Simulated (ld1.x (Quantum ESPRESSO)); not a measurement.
# Building the TM potential for O (PBE, non-relativistic).

Input for ld1.x (Quantum ESPRESSO) 7.5:

```
&input
   title='O', zed=8., rel=0, dft='PBE', iswitch=3,
   config='[He] 2s2 2p4 3d-2',
   nld=3, rlderiv=1.00, eminld=-4.0, emaxld=5.0, deld=0.02
 /
 &inputp
   pseudotype=2, tm=.true., lloc=0,
   nlcc=.true., rcore=0.65,
   file_pseudopw='O.UPF', file_wfcaegen='ae.wfc', file_wfcncgen='nc.wfc', file_beta='beta', file_chi='chi'
 /
3
2P  2  1   4.00   0.00  0.90  0.90  0.0
3D  3  2  -2.00   0.35  0.75  0.75  0.0
2S  1  0   2.00   0.00  0.80  0.80  0.0
 &test
   configts(1)='2s2 2p4'
 /
```

Command:

```bash
ld1.x < O.in > O.out
```

The program printed (shortened: banner, matrices, multipoles, cross overlaps and the repeated all-electron block are left out):

```
Program LD1 v.7.5
     --------------------------- All-electron run ----------------------------

     O

     atomic number is  8.00
     dft =PBE   lsd =0 sic =0 latt =0  beta=0.20 tr2=1.0E-14
     Exchange-correlation= PBE
                           (   1   4   3   4   0   0   0)
     mesh =1095 r(mesh) =  99.04343 a.u. xmin = -7.00 dx = 0.01250
     1 Ry =  13.60569312 eV

     n l     nl                  e(Ry)          e(Ha)          e(eV)
     1 0     1S 1( 2.00)       -37.7973       -18.8987      -514.2589
     2 0     2S 1( 2.00)        -1.7577        -0.8788       -23.9147
     2 1     2P 1( 4.00)        -0.6643        -0.3321        -9.0378

     final scf error:  2.6E-15 reached in  35 iterations

     Etot =    -149.891029 Ry,     -74.945514 Ha,   -2039.371339 eV

     Ekin =     149.468684 Ry,      74.734342 Ha,    2033.625046 eV
     Encl =    -355.645076 Ry,    -177.822538 Ha,   -4838.797771 eV
     Eh   =      72.821016 Ry,      36.410508 Ha,     990.780400 eV
     Exc  =     -16.535652 Ry,      -8.267826 Ha,    -224.979012 eV

     normalization and overlap integrals

     s(1S/1S) =  1.000000  <r> =   0.1997  <r2> =    0.0539  r(max) =   0.1298
     s(2S/2S) =  1.000000  <r> =   1.1407  <r2> =    1.5839  r(max) =   0.8677
     s(2P/2P) =  1.000000  <r> =   1.2656  <r2> =    2.1371  r(max) =   0.8151

     ------------------------ End of All-electron run ------------------------

     --------------------- Generating NC pseudopotential ---------------------

      Generating local pot.: lloc=0, matching radius rcloc =   0.8000

      Computing core charge for nlcc:

       r > 0.65 : true rho core
       r < 0.65 : rho core = a sin(br)/r    a=   0.44  b=   4.29

      Integrated core pseudo-charge :   0.08

      Wfc   2P  rcut= 0.901  Using Troullier-Martins method

      Wfc   3D  rcut= 0.756  Using Troullier-Martins method

     ------------------- End of pseudopotential generation -------------------

     Computing logarithmic derivative in   1.00183
     Computing logarithmic derivative in   1.00183
     Computing the partial wave expansion
       no projector for channel:   0
     R is outside the sphere for l=    1 j= 0.00
     R is outside the sphere for l=    2 j= 0.00

     ---------------------- Testing the pseudopotential ----------------------

     O

     atomic number is  8.00   valence charge is  6.00
     dft =PBE   lsd =0 sic =0 latt =0  beta=0.20 tr2=1.0E-14
     mesh =1095 r(mesh) =  99.04343 xmin = -7.00 dx = 0.01250

     n l     nl             e AE (Ry)        e PS (Ry)    De AE-PS (Ry)
     1 0     2S   1( 2.00)       -1.75770       -1.75770        0.00000
     2 1     2P   1( 4.00)       -0.66426       -0.66426       -0.00000

     eps = 8.8E-15  iter = 14

     Etot =    -149.891029 Ry,     -74.945514 Ha,   -2039.371339 eV
     Etotps =   -31.668216 Ry,     -15.834108 Ha,    -430.868023 eV

     Ekin =      22.841732 Ry,      11.420866 Ha,     310.777602 eV
     Encl =     -64.565307 Ry,     -32.282653 Ha,    -878.455747 eV
     Ehrt =      27.296764 Ry,      13.648382 Ha,     371.391388 eV
     Ecxc =      -6.656158 Ry,      -3.328079 Ha,     -90.561645 eV
     (Ecc =      -0.061855 Ry,      -0.030928 Ha,      -0.841580 eV)
     Epseu=     -10.585247 Ry,      -5.292623 Ha,    -144.019622 eV

     ---------------------- End of pseudopotential test ----------------------
```

Generation and configuration tests took about 0.86 s on one core of a shared server CPU.
